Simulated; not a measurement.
A made-up structure of C$_{2}$H$_{5}$BN (charge -1), singlet:

B1  (0.507, 0.923, -0.120)
C2  (-0.806, 1.582, 0.117)
N3  (1.065, -0.254, -0.011)
C4  (0.091, -1.282, 0.224)
H5  (-1.414, 1.927, -0.680)
H6  (1.241, 1.790, -0.298)
H7  (0.573, -2.220, 0.528)
H8  (-0.520, -1.509, -0.669)
H9  (-0.630, -0.982, 1.018)
(Å)

It is relaxed with PBE-D4/def2-SVPD and then PBE0-D4/def2-TZVPD. Atoms count as bonded within 1.22 times the sum of their covalent radii (H–H: 0.88 Å). The end point is not checked to be a true minimum.

Question: Does its bonding change? (Judge from chemistry; the calculation decides.)

Answer: Computed: Yes. Formed: C2–H6; broken: B1–H6.

Where it ends: The first stage lowers the energy by 3.72 eV in 20 steps. It ends as C₂H₅BN ([CH2][B][N][CH3]), total charge -1:
```
atom    x (Å)    y (Å)    z (Å)
  B1   0.2009   0.7195  -0.3623
  C2  -0.0941   2.1220  -0.2520
  N3   0.5102  -0.5480  -0.5156
  C4   0.0728  -1.6638   0.2463
  H5  -0.9304   2.5877  -0.7679
  H6   0.4962   2.7989   0.3610
  H7   0.9190  -2.2081   0.7023
  H8  -0.4457  -2.4119  -0.3796
  H9  -0.6214  -1.4206   1.0762
```

Labels in which every atom is bracketed show which atoms are joined, not bond orders.

For scale, one of the runs: PBE0-D4/def2-TZVPD relaxation, 193 basis functions, launched by `dft run in.yaml --threads 2 --pin off --events-out ev --progress --plain --max-ram 4352MiB`. Hardware: 2 CPU threads of an Arm Neoverse V1, shared host. Wall time about 43 s.
